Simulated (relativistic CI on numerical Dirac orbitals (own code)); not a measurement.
# Level scheme of Mc⁶⁰⁺

Method of calculation: Dirac-Coulomb-Breit CI, orbitals from a KLI potential per configuration, QED by a radiative potential, unscaled Slater integrals (own radial code, finite nucleus).

Configuration list (outside the closed core [Ar] 3d10): 4s2 4p6 4d10 4f9, 4s2 4p6 4d9 4f10, 4s2 4p6 4d8 4f11, 4s2 4p6 4d10 4f8 5s, 4s2 4p5 4d10 4f10, 4s2 4p6 4d10 4f7 5s2, 4s2 4p6 4d10 4f8 5p, 4s2 4p6 4d9 4f8 5s2, 4s 4p6 4d10 4f10, 4p6 4d10 4f11, 4s 4p5 4d10 4f11, 4p6 4d10 4f9 5s2. Levels of other configurations are missing.

| No. | Configuration | Term | J | E (cm⁻¹) | % | Next component (%) |
| --- | --- | --- | --- | --- | --- | --- |
| 41 | 4s2 4p6 4d10 4f9 | 2I° | 11/2 | 619928 | 30 | 27 2H° |
| 42 | 4s2 4p6 4d10 4f9 | 2I° | 13/2 | 631569 | 46 | 29 4I° |
| 43 | 4s2 4p6 4d10 4f9 | 2P° | 3/2 | 639694 | 24 | 19 4D° |
| 44 | 4s2 4p6 4d10 4f9 | 2P° | 1/2 | 657811 | 57 | 41 4D° |
| 45 | 4s2 4p6 4d10 4f9 | 2G° | 7/2 | 673114 | 47 | 22 4F° |
| 46 | 4s2 4p6 4d10 4f9 | 2H° | 9/2 | 678007 | 44 | 23 2G° |
| 47 | 4s2 4p6 4d10 4f9 | 6H° | 11/2 | 720260 | 55 | 18 4G° |
| 48 | 4s2 4p6 4d10 4f9 | 6F° | 9/2 | 740285 | 37 | 23 6H° |
| 49 | 4s2 4p6 4d10 4f9 | 4M° | 15/2 | 741566 | 25 | 25 6H° |
| 50 | 4s2 4p6 4d10 4f9 | 6H° | 13/2 | 749945 | 36 | 17 4K° |
| 51 | 4s2 4p6 4d10 4f9 | 6F° | 7/2 | 751605 | 33 | 25 2F° |
| 52 | 4s2 4p6 4d10 4f9 | 4F° | 5/2 | 758385 | 30 | 24 6F° |
| 53 | 4s2 4p6 4d10 4f9 | 4K° | 17/2 | 765041 | 43 | 41 4M° |
| 54 | 4s2 4p6 4d10 4f9 | 6F° | 3/2 | 765094 | 48 | 24 2P° |
| 55 | 4s2 4p6 4d10 4f9 | 4M° | 19/2 | 768286 | 70 | 15 2M° |
| 56 | 4s2 4p6 4d10 4f9 | 2F° | 5/2 | 784103 | 50 | 21 4F° |
| 57 | 4s2 4p6 4d10 4f9 | 4P° | 1/2 | 789206 | 71 | 20 6F° |
| 58 | 4s2 4p6 4d10 4f9 | 2O° | 21/2 | 792927 | 43 | 41 4M° |
| 59 | 4s2 4p6 4d10 4f9 | 4K° | 15/2 | 793273 | 46 | 18 4L° |
| 60 | 4s2 4p6 4d10 4f9 | 4L° | 19/2 | 797959 | 36 | 32 2M° |
| 61 | 4s2 4p6 4d10 4f9 | 4D° | 7/2 | 798033 | 29 | 27 6P° |
| 62 | 4s2 4p6 4d10 4f9 | 6F° | 11/2 | 798217 | 26 | 22 2H° |
| 63 | 4s2 4p6 4d10 4f9 | 6P° | 5/2 | 799224 | 23 | 19 6H° |
| 64 | 4s2 4p6 4d10 4f9 | 4I° | 9/2 | 801149 | 29 | 24 4G° |
| 65 | 4s2 4p6 4d10 4f9 | 4H° | 13/2 | 804975 | 26 | 23 4I° |
| 66 | 4s2 4p6 4d10 4f9 | 2L° | 17/2 | 818189 | 43 | 34 2M° |
| 67 | 4s2 4p6 4d10 4f9 | 4G° | 11/2 | 819761 | 25 | 21 4K° |
| 68 | 4s2 4p6 4d10 4f9 | 6P° | 3/2 | 822263 | 42 | 25 2D° |
| 69 | 4s2 4p6 4d10 4f9 | 4H° | 7/2 | 826814 | 35 | 32 4F° |
| 70 | 4s2 4p6 4d10 4f9 | 4F° | 9/2 | 829977 | 32 | 21 4I° |
| 71 | 4s2 4p6 4d10 4f9 | 4I° | 11/2 | 831709 | 30 | 29 2H° |
| 72 | 4s2 4p6 4d10 4f9 | 4G° | 5/2 | 831915 | 33 | 23 4F° |
| 73 | 4s2 4p6 4d10 4f9 | 2O° | 23/2 | 832219 | 100 |  |
| 74 | 4s2 4p6 4d10 4f9 | 2L° | 15/2 | 835522 | 32 | 28 4I° |
| 75 | 4s2 4p6 4d10 4f9 | 4I° | 13/2 | 862463 | 33 | 29 2I° |
| 76 | 4s2 4p6 4d10 4f9 | 2F° | 7/2 | 863288 | 31 | 28 4G° |
| 77 | 4s2 4p6 4d10 4f9 | 4I° | 11/2 | 864683 | 28 | 19 4H° |
| 78 | 4s2 4p6 4d10 4f9 | 4F° | 5/2 | 865697 | 25 | 21 2F° |
| 79 | 4s2 4p6 4d10 4f9 | 4I° | 9/2 | 865749 | 25 | 25 2G° |
| 80 | 4s2 4p6 4d10 4f9 | 4H° | 13/2 | 868120 | 50 | 14 2K° |
| 81 | 4s2 4p6 4d10 4f9 | 2L° | 17/2 | 870141 | 57 | 21 4K° |
| 82 | 4s2 4p6 4d10 4f9 | 2K° | 15/2 | 873737 | 34 | 25 4K° |
| 83 | 4s2 4p6 4d10 4f9 | 2G° | 7/2 | 874618 | 44 | 20 4H° |
| 84 | 4s2 4p6 4d10 4f9 | 2P° | 3/2 | 874798 | 35 | 34 4F° |
| 85 | 4s2 4p6 4d10 4f9 | 2I° | 11/2 | 880531 | 39 | 28 2H° |

Energies count from the lowest computed level; ° marks odd parity.

The mean weight of the leading LS term, summed over parents, in these 45 levels is 40 %, and that of the leading jj configuration (from the same eigenvectors) 96 %, so jj coupling describes them better and the LS labels are nominal.

At this charge energies of transitions that change n are usually good to better than 1 %, and those within a shell (Δn = 0) to a few per cent.

LS names give the leading component of a level, which can be under half, so a name can repeat, a term be missing and a line seem to break the LS rules.

Cost: the calculation behind this took 9.2 s (wall time) on one thread (processor not recorded).
